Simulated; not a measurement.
All-electron atom: the lawrencium ion Lr31+ in [Xe] 4f14 5d4.

All-electron calculation, non-relativistic Kohn-Sham, LB94 model potential, spin-polarised, spherical densities, point nucleus; open shells are filled with parallel spins first (spin-orbit coupling, left out, can overturn this in heavy ions); relativity is left out, which matters for an element this heavy. Program: a radial shooting solver on a logarithmic mesh with Libxc functionals.

Energy parts (eV):
| part | energy |
|---|---|
| kinetic | 903135.07 |
| electron-nucleus | -2073975.49 |
| Hartree | 281982.82 |
(The LB94 potential has no energy functional, so no total or exchange-correlation energy is given.)

Orbitals (lengths in bohr, moments of r in powers of bohr; r(max) is where P^2 peaks; r(90%) holds 90 % of the orbital's charge):
| orbital | occ. | eigenvalue (eV) | r(90%) | <1/r> | r(max) | <r> |
|---|---|---|---|---|---|---|
| 1s down | 1 | -128205.6 | 0.0260 | 102.5 | 0.009744 | 0.01466 |
| 1s up | 1 | -128205.5 | 0.0260 | 102.5 | 0.009744 | 0.01466 |
| 2s up | 1 | -23534.85 | 0.0934 | 24.42 | 0.05253 | 0.06108 |
| 2s down | 1 | -23533.93 | 0.0934 | 24.43 | 0.05253 | 0.06108 |
| 2p up | 3 | -22894.00 | 0.0828 | 24.49 | 0.04059 | 0.05142 |
| 2p down | 3 | -22893.50 | 0.0828 | 24.49 | 0.04058 | 0.05142 |
| 3s up | 1 | -6837.007 | 0.219 | 9.731 | 0.1409 | 0.1505 |
| 3s down | 1 | -6836.705 | 0.219 | 9.731 | 0.1409 | 0.1505 |
| 3p up | 3 | -6514.201 | 0.211 | 9.708 | 0.1316 | 0.1423 |
| 3p down | 3 | -6513.716 | 0.211 | 9.708 | 0.1317 | 0.1423 |
| 3d up | 5 | -5909.643 | 0.188 | 9.674 | 0.1020 | 0.1227 |
| 3d down | 5 | -5908.583 | 0.188 | 9.674 | 0.1020 | 0.1227 |
| 4s up | 1 | -2474.777 | 0.443 | 4.531 | 0.3020 | 0.3132 |
| 4s down | 1 | -2474.374 | 0.444 | 4.526 | 0.3022 | 0.3134 |
| 4p up | 3 | -2318.719 | 0.444 | 4.468 | 0.2976 | 0.3104 |
| 4p down | 3 | -2318.228 | 0.444 | 4.463 | 0.2977 | 0.3107 |
| 4d up | 5 | -2026.315 | 0.442 | 4.346 | 0.2833 | 0.3020 |
| 4d down | 5 | -2025.686 | 0.442 | 4.342 | 0.2835 | 0.3022 |
| 4f up | 7 | -1618.613 | 0.425 | 4.166 | 0.2334 | 0.2802 |
| 4f down | 7 | -1618.063 | 0.425 | 4.164 | 0.2334 | 0.2804 |
| 5s up | 1 | -1171.518 | 0.818 | 2.349 | 0.5828 | 0.5887 |
| 5s down | 1 | -1169.043 | 0.816 | 2.360 | 0.5815 | 0.5871 |
| 5p up | 3 | -1102.073 | 0.836 | 2.289 | 0.5907 | 0.5983 |
| 5p down | 3 | -1099.450 | 0.834 | 2.300 | 0.5893 | 0.5967 |
| 5d up | 4 | -975.5166 | 0.872 | 2.171 | 0.6054 | 0.6174 |
| 5d down | 0 | -972.7233 | 0.870 | 2.182 | 0.6037 | 0.6155 |

The highest occupied level is 5d up at -975.52 eV. For comparison, the ionisation energy in NIST's Atomic Spectra Database is 985 eV (theoretical). In exact Kohn-Sham theory the highest level is minus the ionisation energy, but local and semilocal functionals leave it too shallow, through self-interaction and a potential that decays too fast; potentials with the right tail come closer. The spin density at the nucleus is -5.228 e/bohr^3 (1s 0.354, 2s -3.329, 3s 1.164, 4s 6.475, 5s -9.894).

The calculation behind this took 0.36 s of wall time on one thread (processor not recorded).
